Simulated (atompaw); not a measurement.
## Plane-wave convergence, PAW (atompaw) potential for bromine

atompaw 4.2.0.5 input, output lines left out:

```
Br 35
LDA-PW scalarrelativistic loggrid 1500 logderivrange -7 5 301
4 4 3 0 0 0
4 1 5
0 0 0
c
c
c
v
c
c
v
v
2
1.20 0.90 0.95 0.85
y
-0.3
n
y
1.15
n
y
-4.05
n
custom rrkj gramschmidtortho besselshape
3 0 ultrasoft
1.20
1.20
1.15
1.20
1.20
1.20
```

The pseudo-atom Hamiltonian at the reference potential is diagonalised in spherical Bessel functions j_l(qr) that vanish at 20 bohr, with q² up to the cutoff. All-electron valence levels (Ry): 4s -1.4935, 4p -0.5882, 3d -4.9243.

Problem. How do the lowest levels (Ry) of each channel move with the cutoff, and are there ghosts?

Solution.

```
cutoff (Ry)      s #1     s #2     s #3      p #1     p #2    p #3     d #1    f #1    f #2  Σ f·Δε (mRy)
          8   -4.5660  -0.5532   0.0128   -0.4889   0.0355  0.1227   0.0034  0.1179  0.2525       51653.7
         12   -7.6002  -1.1189  -0.0121   -0.4942   0.0354  0.1225  -0.8792  0.1179  0.2525       41670.0
         21  -12.9992  -1.4688  -0.0302   -0.5633   0.0340  0.1193  -3.2101  0.1179  0.2525       17316.2
         30  -14.6862  -1.4917  -0.0318   -0.6006   0.0332  0.1177  -4.2087  0.1179  0.2525        7221.5
         45  -15.6581  -1.4927  -0.0319   -9.7384  -0.5872  0.0335  -4.7989  0.1179  0.2525        1260.2
         55  -15.9063  -1.4933  -0.0319  -15.8010  -0.5873  0.0335  -4.8941  0.1179  0.2525         306.6
         70  -16.0639  -1.4935  -0.0319  -20.6838  -0.5879  0.0335  -4.9213  0.1179  0.2525          31.8
        100  -16.1477  -1.4936  -0.0319  -23.1084  -0.5882  0.0335  -4.9234  0.1179  0.2525           9.5
        120  -16.1550  -1.4936  -0.0319  -23.1848  -0.5882  0.0335  -4.9241  0.1179  0.2525           2.7
        180  -16.1565  -1.4936  -0.0319  -23.1975  -0.5882  0.0335  -4.9242  0.1179  0.2525           0.6
        230  -16.1566  -1.4936  -0.0319  -23.2089  -0.5882  0.0335  -4.9243  0.1179  0.2525           0.2
        400  -16.1566  -1.4936  -0.0319  -23.2148  -0.5882  0.0335  -4.9243  0.1179  0.2525           0.0
```

Result: ghost states, extra bound levels that the all-electron valence spectrum of the same l lacks: p at -315.9 eV, s at -219.8 eV (a true bound ghost makes a file unfit for plane-wave use); 10 mRy is reached at 100 Ry and 1 mRy at 180 Ry.

The atompaw run behind this took 6.7 s on one thread (processor not recorded).
